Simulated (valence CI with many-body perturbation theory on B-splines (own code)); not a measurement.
E1 transitions of Rg²⁸⁺

Calculated by valence CI with perturbative core correlation (CI+MBPT): five valence electrons over a frozen Dirac-Fock core [Xe] 4f14 5d10, radial functions for each j: 7 s, 7 p, 7 d, 7 f, 4 g, 2 h, with the one-electron correlation potential Σ1, the two-electron term Σ2, the three-electron term Σ3, Breit, model QED; selected CI, second order for the rest, scaled by the run's own slope (own B-spline code, finite nucleus).

No measured spectrum was set against this ion. As an estimate, large intervals hold to a few tenths of a per cent, small ones and those within an open d or f shell to about a per cent. Among the levels kept, up to 1000 cm⁻¹ of a level comes from second order outside the variational space, and about a tenth of that is noise between levels of different J, which matters for small intervals. The start configuration was taken from a lighter ion of the sequence.

Lines 151 to 200 of 539 in falling wavelength, among levels below 24.633 eV, chosen from the strongest by gf and those to the six lowest levels. Wavelengths and rates use the calculated energies. Electric multipoles are in the length gauge, E1 and E2 with the static RPA response of the core. Weak lines are less certain than strong ones. Lines between different terms over intervals too small for the method are left out, as are lines whose strength nearly cancels. Where a level lies close to another of its J and parity, the split of strength between their lines is uncertain. The highest levels of a list are the least certain.

Levels are named by their leading jj configuration (3d3/2^4 stands for four electrons in 3d with j = 3/2), which in mixed levels can hold well under half, so a name can repeat and another be missing. Letters in brackets count levels of one name in rising energy.

| λ vac (Å) | Upper | Lower | A (s⁻¹) | log gf | Branch % |
| --- | --- | --- | --- | --- | --- |
| 2154 | (5f5/2^3 6s^2) J=5/2 | (5f5/2^4 6s) J=5/2 | 5.15e+02 | -5.67 | 5.6 |
| 2151 | (5f5/2 5f7/2^2 6s^2) J=13/2 [b] | (5f5/2^2 5f7/2^2 6s) J=13/2 [c] | 2.18e+03 | -4.67 | 4.9 |
| 2136 | (5f5/2 5f7/2^3 6s) J=17/2 | (5f5/2^3 5f7/2^2) J=15/2 [b] | 2.28e+03 | -4.55 | 11.8 |
| 2134 | (5f5/2^2 5f7/2^2 6s) J=7/2 [e] | (5f5/2^3 5f7/2^2) J=9/2 [a] | 7.22e+03 | -4.40 | 6.5 |
| 2127 | (5f5/2^3 5f7/2 6s) J=11/2 [b] | (5f5/2^3 6s^2) J=9/2 | 1.85e+02 | -5.82 | 13.8 |
| 2122 | (5f5/2^2 5f7/2 6s^2) J=1/2 | (5f5/2^3 5f7/2 6s) J=3/2 [b] | 2.17e+04 | -4.53 | 12.9 |
| 2117 | (5f5/2^2 5f7/2^3) J=17/2 | (5f5/2^2 5f7/2^2 6s) J=17/2 [b] | 2.22e+03 | -4.57 | 3.6 |
| 2105 | (5f5/2 5f7/2^2 6s^2) J=9/2 [b] | (5f5/2^2 5f7/2^2 6s) J=9/2 [b] | 4.94e+03 | -4.48 | 4.4 |
| 2104 | (5f5/2^3 5f7/2^2) J=9/2 [f] | (5f5/2^2 5f7/2^2 6s) J=11/2 [c] | 4.32e+03 | -4.54 | 1.9 |
| 2095 | (5f5/2^2 5f7/2^2 6s) J=15/2 [a] | (5f5/2^4 5f7/2) J=15/2 | 2.24e+03 | -4.63 | 35.1 |
| 2093 | (5f5/2^4 5f7/2) J=7/2 [c] | (5f5/2^3 5f7/2 6s) J=5/2 [d] | 5.89e+03 | -4.51 | 9.9 |
| 2090 | (5f5/2^2 5f7/2 6s^2) J=7/2 [c] | (5f5/2^3 5f7/2 6s) J=7/2 [f] | 9.72e+03 | -4.29 | 7.4 |
| 2079 | (5f5/2^2 5f7/2 6s^2) J=5/2 [a] | (5f5/2^3 5f7/2 6s) J=7/2 [a] | 8.08e+03 | -4.50 | 22.5 |
| 2069 | (5f5/2 5f7/2^3 6s) J=13/2 | (5f5/2^3 5f7/2^2) J=13/2 [c] | 3.62e+03 | -4.49 | 8.2 |
| 2061 | (5f5/2^3 5f7/2^2) J=7/2 [b] | (5f5/2^3 5f7/2 6s) J=7/2 [c] | 4.64e+03 | -4.63 | 14.0 |
| 2054 | (5f5/2^2 5f7/2^2 6s) J=7/2 [j] | (5f5/2^2 5f7/2 6s^2) J=9/2 [b] | 3.60e+03 | -4.74 | 4.4 |
| 2051 | (5f5/2^2 5f7/2^2 6s) J=13/2 [g] | (5f5/2^3 5f7/2^2) J=15/2 [b] | 5.74e+03 | -4.30 | 16.7 |
| 2050 | (5f5/2^2 5f7/2 6s^2) J=9/2 [a] | (5f5/2^3 5f7/2 6s) J=9/2 [a] | 3.72e+03 | -4.63 | 10.6 |
| 2048 | (5f5/2^2 5f7/2^2 6s) J=11/2 [j] | (5f5/2^3 5f7/2^2) J=11/2 [b] | 5.74e+03 | -4.36 | 2.6 |
| 2036 | (5f5/2^2 5f7/2 6s^2) J=7/2 [a] | (5f5/2^3 5f7/2 6s) J=7/2 [a] | 1.26e+04 | -4.20 | 8.4 |
| 2017 | (5f5/2^2 5f7/2^2 6s) J=13/2 [h] | (5f5/2^3 5f7/2^2) J=11/2 [b] | 3.38e+03 | -4.54 | 5.3 |
| 2012 | (5f5/2 5f7/2^3 6s) J=13/2 | (5f5/2^3 5f7/2^2) J=13/2 [b] | 3.79e+03 | -4.49 | 8.6 |
| 1997 | (5f5/2 5f7/2^2 6s^2) J=11/2 [b] | (5f5/2^2 5f7/2^2 6s) J=9/2 [b] | 3.54e+03 | -4.59 | 3.9 |
| 1996 | (5f5/2^3 5f7/2 6s) J=11/2 [d] | (5f5/2^4 5f7/2) J=13/2 | 4.88e+03 | -4.46 | 10.4 |
| 1996 | (5f5/2^2 5f7/2^2 6s) J=9/2 [j] | (5f5/2^3 5f7/2^2) J=11/2 [b] | 2.65e+03 | -4.80 | 2.1 |
| 1959 | (5f5/2^3 5f7/2^2) J=11/2 [c] | (5f5/2^3 5f7/2 6s) J=9/2 [c] | 5.36e+03 | -4.43 | 10.3 |
| 1957 | (5f5/2^3 6s^2) J=5/2 | (5f5/2^4 6s) J=3/2 | 8.69e+03 | -4.52 | 93.9 |
| 1928 | (5f5/2^3 5f7/2 6s) J=9/2 [f] | (5f5/2^2 5f7/2 6s^2) J=11/2 [a] | 6.95e+03 | -4.41 | 11.2 |
| 1918 | (5f5/2 5f7/2^2 6s^2) J=11/2 [b] | (5f5/2^2 5f7/2^2 6s) J=11/2 [c] | 5.92e+03 | -4.41 | 6.6 |
| 1895 | (5f5/2^2 5f7/2^2 6s) J=15/2 [e] | (5f5/2^3 5f7/2^2) J=13/2 [a] | 1.74e+03 | -4.82 | 3.1 |
| 1891 | (5f5/2^2 5f7/2^2 6s) J=11/2 [j] | (5f5/2^3 5f7/2^2) J=9/2 [c] | 8.58e+03 | -4.26 | 3.9 |
| 1891 | (5f5/2^2 5f7/2^3) J=17/2 | (5f5/2^2 5f7/2^2 6s) J=15/2 [b] | 4.72e+03 | -4.34 | 7.6 |
| 1883 | (5f5/2^2 5f7/2^2 6s) J=17/2 [a] | (5f5/2^4 5f7/2) J=15/2 | 2.69e+03 | -4.59 | 45.0 |
| 1859 | (5f5/2^3 5f7/2^2) J=15/2 [a] | (5f5/2^3 5f7/2 6s) J=13/2 [a] | 2.40e+03 | -4.70 | 21.9 |
| 1848 | (5f5/2^2 5f7/2^2 6s) J=11/2 [i] | (5f5/2^3 5f7/2^2) J=11/2 [a] | 2.57e+03 | -4.80 | 6.8 |
| 1847 | (5f5/2^2 5f7/2^2 6s) J=9/2 [j] | (5f5/2^3 5f7/2^2) J=9/2 [c] | 3.16e+03 | -4.79 | 2.5 |
| 1846 | (5f5/2^3 5f7/2 6s) J=11/2 [d] | (5f5/2^4 5f7/2) J=11/2 [a] | 8.84e+03 | -4.27 | 18.8 |
| 1841 | (5f5/2^2 5f7/2^2 6s) J=7/2 [c] | (5f5/2^4 5f7/2) J=5/2 [b] | 6.50e+03 | -4.58 | 15.7 |
| 1839 | (5f5/2^2 5f7/2^2 6s) J=17/2 [d] | (5f5/2^2 5f7/2 6s^2) J=15/2 | 4.31e+03 | -4.41 | 15.8 |
| 1837 | (5f5/2^2 5f7/2^2 6s) J=7/2 [h] | (5f5/2^2 5f7/2 6s^2) J=7/2 [b] | 5.71e+03 | -4.64 | 2.7 |
| 1829 | (5f5/2^2 5f7/2^2 6s) J=9/2 [j] | (5f5/2^4 5f7/2) J=7/2 [c] | 7.40e+03 | -4.43 | 5.9 |
| 1822 | (5f5/2^2 5f7/2^2 6s) J=9/2 [h] | (5f5/2^3 5f7/2^2) J=11/2 [a] | 4.88e+03 | -4.62 | 2.3 |
| 1812 | (5f5/2^2 5f7/2^3) J=13/2 | (5f5/2^3 5f7/2 6s) J=13/2 [c] | 2.35e+03 | -4.79 | 8.8 |
| 1811 | (5f5/2^4 5f7/2) J=7/2 [a] | (5f5/2^4 6s) J=7/2 | 4.17e+02 | -5.79 | 8.3 |
| 1810 | (5f5/2^2 5f7/2^3) J=13/2 | (5f5/2^2 5f7/2^2 6s) J=11/2 [b] | 2.58e+03 | -4.75 | 9.7 |
| 1795 | (5f5/2^3 5f7/2^2) J=15/2 [b] | (5f5/2^3 5f7/2 6s) J=13/2 [b] | 3.66e+03 | -4.55 | 33.1 |
| 1774 | (5f5/2^3 5f7/2 6s) J=7/2 [a] | (5f5/2^5) J=5/2 | 7.45e+02 | -5.55 | 18.2 |
| 1765 | (5f5/2^2 5f7/2 6s^2) J=5/2 [b] | (5f5/2^3 5f7/2 6s) J=7/2 [b] | 3.10e+04 | -4.06 | 26.2 |
| 1761 | (5f5/2^3 5f7/2^2) J=17/2 [c] | (5f5/2^2 5f7/2^2 6s) J=17/2 [a] | 7.73e+03 | -4.19 | 13.9 |
| 1759 | (5f5/2 5f7/2^3 6s) J=17/2 | (5f5/2^3 5f7/2^2) J=17/2 [a] | 2.84e+03 | -4.63 | 14.6 |

Question: How does gf follow from A for the line at 2048 Å?

Answer: gf = 1.4992 × (2J+1)_upper × A / σ², with σ = 48833 cm⁻¹ and 2J+1 = 12: gf = 4.33e-05.

The calculation behind this needed 22 min (wall time) on one thread of Intel Xeon at 2.3 GHz. The host was shared, so the time is rough.
